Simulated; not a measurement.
Mulliken charges of `[CH3][AlH][C](=O)S` from r2SCAN/def2-TZVPP (PBE0-D4/def2-TZVP geometry).

```json
{"atom": "C1", "x (Å)": "-1.491", "y (Å)": "0.289", "z (Å)": "0.377", "charge (e)": "-0.395"}
{"atom": "Al2", "x (Å)": "0.181", "y (Å)": "-0.599", "z (Å)": "0.832", "charge (e)": "0.540"}
{"atom": "C3", "x (Å)": "1.771", "y (Å)": "-0.375", "z (Å)": "-0.399", "charge (e)": "0.060"}
{"atom": "O4", "x (Å)": "2.836", "y (Å)": "-0.889", "z (Å)": "-0.182", "charge (e)": "-0.282"}
{"atom": "S5", "x (Å)": "1.581", "y (Å)": "0.643", "z (Å)": "-1.893", "charge (e)": "-0.107"}
{"atom": "H6", "x (Å)": "-2.271", "y (Å)": "0.098", "z (Å)": "1.119", "charge (e)": "0.077"}
{"atom": "H7", "x (Å)": "-1.871", "y (Å)": "-0.046", "z (Å)": "-0.594", "charge (e)": "0.074"}
{"atom": "H8", "x (Å)": "-1.362", "y (Å)": "1.374", "z (Å)": "0.306", "charge (e)": "0.074"}
{"atom": "H9", "x (Å)": "0.415", "y (Å)": "-1.502", "z (Å)": "2.108", "charge (e)": "-0.137"}
{"atom": "H10", "x (Å)": "0.294", "y (Å)": "0.956", "z (Å)": "-1.672", "charge (e)": "0.098"}
```

Question: By hand: the dipole of these point charges (1 e Å = 4.8032 D).

Answer: Σ q r = (-0.618, 0.127, 0.142) e Å, of length 0.647 e Å = 3.11 D.

Question: How does the dipole of the full density compare? (Estimate.)

Answer: The calculation gave: (-0.724, 0.181, 0.119) e Å, 3.63 D; the point charges give 0.86 times that, at 4° from its direction.

Point charges leave out the atoms' own dipoles, such as those of lone pairs, and Mulliken's split depends on the basis, so the close match here is no proof of good charges.

Wall-clock times of runs on this molecule (10 atoms): PBE0-D4/def2-TZVPP single point, 3.1 s; PBE0-D4/def2-TZVP relaxation, 93 s. They ran on 4 threads of Arm Neoverse V1. The hosts were shared, so the times are rough. The program was a development build.
